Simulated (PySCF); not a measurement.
Species: C2H5ClO2Si.
Z-matrix (Å and degrees, PBE0-D3(BJ)/def2-SVP geometry), rows numbered from 1:
```
O 
Si  1  1.6428
O   2  1.6868  1  117.77
C   3  1.4337  2   94.87  1  -116.04
C   4  1.5403  3  101.84  2     3.59
Cl  5  1.7952  2  111.50  1     5.89
H   1  0.9656  2  114.45  3    66.41
H   2  1.4794  1  105.82  3   129.25
H   4  1.1020  3  111.11  2   124.09
H   4  1.1040  3  110.47  2  -115.21
H   5  1.0967  2  123.21  1  -124.66
```

Method: PBE0-D3(BJ)/def2-SVP geometry optimisation, gas phase in PySCF 2.14.0.

Take the most abundant isotopes and a rigid rotor. The values belong to one conformer with, in the numbering `[OH:1][Si@@H:2]1[O:3][CH2:4][C@@H:5]1[Cl:6]`, H–O1–Si2–O3 66°.

Task: Give the principal moments of inertia and the rotational constants in MHz.

Result: Ia = 150.79, Ib = 240.80, Ic = 341.32 u·Å²; 505379 MHz·u·Å²/I gives A = 3352, B = 2099, C = 1481 MHz.

Task: What kind of rotor is it?

Result: An asymmetric top. Ray's parameter κ = (2B − A − C)/(A − C) = -0.339; −1 is the prolate and +1 the oblate limit.

Task: What does the inertial defect say?

Result: Not planar: Δ = Ic − Ia − Ib = -50.27 u·Å². For a rigid frame Δ = −2 Σ m c², so Σ m c² = 25.14 u·Å² lies off the ab plane: 7.19 from hydrogen and 17.94 from heavier atoms. The atom farthest from that plane is 1.66 Å away.

Task: Where do the levels up to J = 3 lie, in cm⁻¹?

Result: Above 0(0,0):
J = 1: 1(0,1) 0.1194, 1(1,1) 0.1612, 1(1,0) 0.1818
J = 2: 2(0,2) 0.3522, 2(1,2) 0.3794, 2(1,1) 0.4412, 2(2,1) 0.5666, 2(2,0) 0.5725
J = 3: 3(0,3) 0.6893, 3(1,3) 0.7033, 3(1,2) 0.8259, 3(2,2) 0.9248, 3(2,1) 0.9518, 3(3,1) 1.1886, 3(3,0) 1.1897
Those of J = 1 are B + C, A + C and A + B.

Task: Which types of transition are allowed, and where do some lines up to J = 3 fall?

Result: The dipole components are |μa| = 1.01 D, |μb| = 0.81 D, |μc| = 1.02 D. The squared components, which scale the intensities, stand as 0.97 : 0.62 : 1.00 (a : b : c). Some lines, for components of 0.1 D or more:

| type | branch | J(Ka,Kc) | MHz | lower level (cm⁻¹) |
| --- | --- | --- | --- | --- |
| b | Q | 1(1,0) ← 1(0,1) | 1871 | 0.119 |
| b | Q | 2(1,1) ← 2(0,2) | 2667 | 0.352 |
| b | Q | 3(2,1) ← 3(1,2) | 3776 | 0.826 |
| a | R | 2(0,2) ← 1(0,1) | 6980 | 0.119 |
| c | R | 2(1,1) ← 1(0,1) | 9648 | 0.119 |
| c | R | 2(2,1) ← 1(1,1) | 12153 | 0.161 |
| c | R | 3(1,2) ← 2(0,2) | 14200 | 0.352 |
| b | R | 3(2,2) ← 2(1,1) | 14497 | 0.441 |
| c | R | 3(2,2) ← 2(1,2) | 16351 | 0.379 |
| b | R | 3(2,1) ← 2(1,2) | 17163 | 0.379 |
| c | R | 3(3,0) ← 2(2,0) | 18502 | 0.573 |

Task: Estimate the classical rotational partition function at 50 K, 100 K and 500 K.

Result: Point group C1, symmetry number σ = 1; q = (√π/σ)·√((kT/h)³/(ABC)), k/h = 20836.6 MHz/K: 18500 at 50 K, 52200 at 100 K, 584000 at 500 K.

No PBE0-D3(BJ)/def2-SVP frequencies stand behind this structure, so it isn't proved a minimum. Constants of a rigid frame at the computed geometry: no zero-point averaging, no centrifugal distortion. Quadrupole hyperfine structure (35Cl) is left out.

On one thread, Intel Xeon 6975P-C (x86_64), no GPU, shared host, this took 20 s of wall time and 0.54 GiB of memory at its peak. These figures are those of the optimisation.
